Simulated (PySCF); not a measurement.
# Electron correlation in Rn²⁺ (radon, charge +2)

[Xe] 4f14 5d10 6s2 6p4, high-spin 3P determinant. Calculation: PySCF 2.14, in aug-cc-pVTZ-PP with ECP60MDF (6s5p4d2f, 55 functions); scalar relativity through the core potential. Frozen: 5s2 5p6 5d10; 6 electrons correlated.

```json
{"level": "CCSD", "correlation energy (mhartree)": "-90.62"}
{"level": "(T)", "correlation energy (mhartree)": "-1.93"}
{"level": "CCSD(T)", "correlation energy (mhartree)": "-92.55"}
```

Diagnostics: T1 = 0.0053, D1 = 0.0148, largest double amplitude 0.029.

Question: Is a single reference adequate?

Answer: Yes, within this model without spin-orbit coupling: T1 lies below 0.03 and no double amplitude reaches 0.07.

Spin-orbit coupling is strong in this species, so the high-spin LS determinant is a model state.
